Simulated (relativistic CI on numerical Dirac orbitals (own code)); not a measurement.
Level scheme of Bk LVII

Method of calculation: Dirac-Coulomb-Breit CI, orbitals from a KLI potential per configuration, model QED (radiative potential, 1s self-energy scaled to tabulated hydrogen-like ionisation energies), unscaled Slater integrals (own radial code, finite nucleus).

Configuration list (outside the closed core [Ar] 3d10): 4s2 4p6 4d5, 4s2 4p6 4d4 4f, 4s2 4p5 4d6, 4s 4p6 4d5 4f, 4p6 4d7, 4p5 4d8, 4s2 4p6 4d3 5s2, 4s2 4p6 4d2 4f 5s2, 4s 4p6 4d3 4f 5s2. Double excitations out of closed p, d and f shells are left out; levels of such configurations are missing from the list, as are those of other unlisted configurations, and high levels can miss mixing partners.

The lowest level is 4s2 4p6 4d5 2D_5/2, with 27 % of that term; Hund's rules for 4s2 4p6 4d5 give 6S with J = 5/2, of which the calculation keeps J, while another term leads.

| No. | Configuration | Term | J | E (cm⁻¹) | % | Next component (%) | Lifetime (s) | jj configuration (%) |
| --- | --- | --- | --- | --- | --- | --- | --- | --- |
| 1 | 4s2 4p6 4d5 | 2D | 5/2 | 0 | 27 | 23 4P |  | 4d5/2 (99) |
| 2 | 4s2 4p6 4d5 | 6S | 5/2 | 539990 | 30 | 23 4P | 2.14e-07 | 4d3/2^3 4d5/2^2 (98) |
| 3 | 4s2 4p6 4d5 | 4G | 7/2 | 596550 | 30 | 26 2F | 4.79e-07 | 4d3/2^3 4d5/2^2 (100) |
| 4 | 4s2 4p6 4d5 | 4D | 3/2 | 605478 | 37 | 26 4P | 2.30e-07 | 4d3/2^3 4d5/2^2 (100) |
| 5 | 4s2 4p6 4d5 | 2H | 11/2 | 606469 | 47 | 28 4G |  | 4d3/2^3 4d5/2^2 (100) |
| 6 | 4s2 4p6 4d5 | 2G | 9/2 | 632748 | 36 | 23 4F | 3.08e-04 | 4d3/2^3 4d5/2^2 (99) |
| 7 | 4s2 4p6 4d5 | 2D | 5/2 | 652609 | 40 | 22 2F | 1.59e-05 | 4d3/2^3 4d5/2^2 (99) |
| 8 | 4s2 4p6 4d5 | 2F | 7/2 | 672047 | 40 | 37 2G | 1.10e-05 | 4d3/2^3 4d5/2^2 (99) |
| 9 | 4s2 4p6 4d5 | 2S | 1/2 | 675251 | 36 | 34 4P | 6.76e-05 | 4d3/2^3 4d5/2^2 (97) |
| 10 | 4s2 4p6 4d5 | 2D | 3/2 | 762770 | 66 | 16 4F | 3.74e-06 | 4d3/2^3 4d5/2^2 (98) |
| 11 | 4s2 4p6 4d5 | 6S | 5/2 | 1129542 | 39 | 26 4G | 1.14e-07 | 4d3/2^2 4d5/2^3 (98) |
| 12 | 4s2 4p6 4d5 | 4D | 7/2 | 1176089 | 52 | 43 4G | 1.95e-07 | 4d3/2^2 4d5/2^3 (100) |
| 13 | 4s2 4p6 4d5 | 4G | 11/2 | 1180788 | 51 | 49 2I | 2.91e-07 | 4d3/2^2 4d5/2^3 (100) |
| 14 | 4s2 4p6 4d5 | 4G | 9/2 | 1189523 | 65 | 34 2G | 2.91e-07 | 4d3/2^2 4d5/2^3 (99) |
| 15 | 4s2 4p6 4d5 | 2I | 13/2 | 1209262 | 100 |  | 1.49e-06 | 4d3/2^2 4d5/2^3 (100) |
| 16 | 4s2 4p6 4d5 | 4D | 1/2 | 1211176 | 79 | 19 2S | 1.56e-07 | 4d3/2^2 4d5/2^3 (99) |
| 17 | 4s2 4p6 4d5 | 4P | 3/2 | 1219147 | 54 | 36 4F | 1.22e-07 | 4d3/2^2 4d5/2^3 (99) |
| 18 | 4s2 4p6 4d5 | 2F | 5/2 | 1224323 | 42 | 34 4D | 2.13e-07 | 4d3/2^2 4d5/2^3 (99) |
| 19 | 4s2 4p6 4d5 | 2H | 9/2 | 1251921 | 53 | 47 4F | 1.95e-07 | 4d3/2^2 4d5/2^3 (100) |
| 20 | 4s2 4p6 4d5 | 2G | 7/2 | 1264759 | 61 | 36 2F | 6.04e-07 | 4d3/2^2 4d5/2^3 (100) |
| 21 | 4s2 4p6 4d5 | 4F | 5/2 | 1270839 | 66 | 26 2D | 1.76e-07 | 4d3/2^2 4d5/2^3 (100) |
| 22 | 4s2 4p6 4d5 | 2D | 3/2 | 1273723 | 82 | 18 4D | 4.58e-07 | 4d3/2^2 4d5/2^3 (97) |
| 23 | 4s2 4p6 4d5 | 4P | 1/2 | 1304048 | 50 | 44 2P | 2.54e-07 | 4d3/2^2 4d5/2^3 (96) |
| 24 | 4s2 4p6 4d5 | 2G | 7/2 | 1306710 | 49 | 31 2F | 3.68e-07 | 4d3/2^2 4d5/2^3 (99) |
| 25 | 4s2 4p6 4d5 | 2G | 9/2 | 1348848 | 81 | 10 2H | 6.76e-07 | 4d3/2^2 4d5/2^3 (99) |
| 26 | 4s2 4p6 4d5 | 2P | 3/2 | 1418887 | 74 | 23 2D | 6.50e-07 | 4d3/2^2 4d5/2^3 (99) |
| 27 | 4s2 4p6 4d5 | 2D | 5/2 | 1441989 | 83 | 9 2F | 4.27e-07 | 4d3/2^2 4d5/2^3 (99) |
| 28 | 4s2 4p6 4d5 | 4P | 5/2 | 1775457 | 33 | 25 2F | 7.97e-08 | 4d3/2 4d5/2^4 (99) |
| 29 | 4s2 4p6 4d5 | 2F | 7/2 | 1823716 | 28 | 26 4F | 1.15e-07 | 4d3/2 4d5/2^4 (100) |
| 30 | 4s2 4p6 4d5 | 2H | 11/2 | 1833944 | 53 | 27 2I | 1.51e-07 | 4d3/2 4d5/2^4 (100) |
| 31 | 4s2 4p6 4d5 | 4D | 3/2 | 1835640 | 33 | 27 2D | 9.26e-08 | 4d3/2 4d5/2^4 (100) |
| 32 | 4s2 4p6 4d5 | 2G | 9/2 | 1865117 | 48 | 20 4F | 1.61e-07 | 4d3/2 4d5/2^4 (99) |
| 33 | 4s2 4p6 4d5 | 2D | 5/2 | 1888356 | 55 | 23 2F | 1.49e-07 | 4d3/2 4d5/2^4 (98) |
| 34 | 4s2 4p6 4d5 | 2G | 7/2 | 1903447 | 47 | 37 2F | 1.59e-07 | 4d3/2 4d5/2^4 (99) |
| 35 | 4s2 4p6 4d5 | 2S | 1/2 | 1931643 | 40 | 39 2P | 1.58e-07 | 4d3/2 4d5/2^4 (97) |
| 36 | 4s2 4p6 4d5 | 2D | 3/2 | 2013335 | 73 | 15 2P | 1.33e-07 | 4d3/2 4d5/2^4 (98) |
| 37 | 4s2 4p6 4d4 4f | 4G° | 5/2 | 2365548 | 29 | 23 2F° | 2.91e-10 | 4d3/2^4 4f5/2 (97) |
| 38 | 4s2 4p6 4d5 | 2D | 5/2 | 2461894 | 34 | 24 2F | 7.15e-08 | 4d5/2^5 (99) |
| 39 | 4s2 4p5 4d6 | 4D° | 7/2 | 2565025 | 13 | 11 4s2 4p6 4d4 4f 2F° | 4.72e-11 | 4d3/2^4 4f7/2 (58) |
| 40 | 4s2 4p5 4d6 | 4G° | 11/2 | 2592743 | 43 | 28 6F° | 4.68e-11 | 4p3/2^3 4d5/2^2 (97) |
| 41 | 4s2 4p5 4d6 | 2D° | 5/2 | 2630137 | 31 | 24 4P° | 4.25e-11 | 4p3/2^3 4d5/2^2 (97) |
| 42 | 4s2 4p5 4d6 | 4F° | 9/2 | 2650796 | 39 | 24 2G° | 4.26e-11 | 4p3/2^3 4d5/2^2 (97) |
| 43 | 4s2 4p5 4d6 | 4D° | 7/2 | 2691414 | 26 | 15 2F° | 4.48e-12 | 4p3/2^3 4d5/2^2 (61) |
| 44 | 4s2 4p5 4d6 | 2P° | 1/2 | 2698555 | 41 | 21 4D° | 4.35e-11 | 4p3/2^3 4d5/2^2 (96) |
| 45 | 4s2 4p5 4d6 | 4D° | 7/2 | 2758655 | 25 | 23 2F° | 3.41e-12 | 4p3/2^3 4d5/2^2 (80) |

Energies count from the lowest computed level; ° marks odd parity; lifetimes are radiative, by E1, M1, E2, M2, E3 decay to levels of this space only; some are left blank where a channel outside the calculation adds to the decay or the decay crosses a small, uncertain gap. Filled j subshells are mostly left out of the jj labels.

The mean weight of the leading LS term, summed over parents, in these 45 levels is 48 %, and that of the leading jj configuration (from the same eigenvectors) 97 %, so jj coupling describes them better and the LS labels are nominal.

At this charge energies of transitions that change n are usually good to better than 1 %, and those within a shell (Δn = 0) to a few per cent.

LS names give the leading component of a level, which can be under half, so a name can repeat, a term be missing and a line seem to break the LS rules.

Cost: the run behind this took 0.83 s on one thread of Intel Xeon 6975P-C (Granite Rapids). The host was shared, so the time is rough.
